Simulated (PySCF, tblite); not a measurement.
Isomers of C5H7Si (doublet state). Computed values, GFN2-xTB/tblite, gas phase, harmonic and unscaled. This tight-binding method is rough: wavenumbers can miss measured ones by several per cent, in bad cases by 10 to 20. Modes of hydrogen on silicon can be 10 to 20 % off. One conformer each. Open shells enter through the occupations alone, without spin polarisation, and single modes of such species can be off by tens of per cent.

Electronic energies: B3LYP/pcH-1 single points on the GFN2-xTB geometries (PySCF, gas phase).

```csv
SMILES,"electronic energy, lowest = 0 (kJ/mol)"
[CH2][SiH]1C=CC=C1,0.0
C[Si@H]1C=[C]C=C1,34.5
C[Si@H]1[C]=CC=C1,44.0
```

How do GFN2-xTB zero-point energies change the relative energies?

| SMILES | ZPE (kJ/mol) | of it from modes above 1550 cm⁻¹ | electronic (kJ/mol) | with ZPE, lowest = 0 (kJ/mol) | lowest mode (cm⁻¹) | rings |
| --- | --- | --- | --- | --- | --- | --- |
| [CH2][SiH]1C=CC=C1 | 247.5 | 143.0 | 0.0 | 0.0 | 114 | 1 |
| C[Si@H]1C=[C]C=C1 | 251.5 | 133.1 | 34.5 | 38.4 | 108 | 1 |
| C[Si@H]1[C]=CC=C1 | 252.6 | 132.8 | 44.0 | 49.1 | 102 | 1 |

The zero-point energies span 5.1 kJ/mol, from `[CH2][SiH]1C=CC=C1` to `C[Si@H]1[C]=CC=C1`. The order is unchanged.

And how do the electronic energies of GFN2-xTB itself compare?

`[CH2][SiH]1C=CC=C1` 0.0; `C[Si@H]1C=[C]C=C1` 20.7; `C[Si@H]1[C]=CC=C1` 25.7 kJ/mol, lowest = 0. Against the energies above, taken from the same isomer `[CH2][SiH]1C=CC=C1`, the largest difference is 18.3 kJ/mol.

Wall-clock times with 13 atoms in the input: PySCF (3 runs), 31 to 42 s each. They ran on one thread of Arm Neoverse V2 or Intel Xeon 6975P-C. The times give a sense of scale. The hosts were shared, so the times are rough.
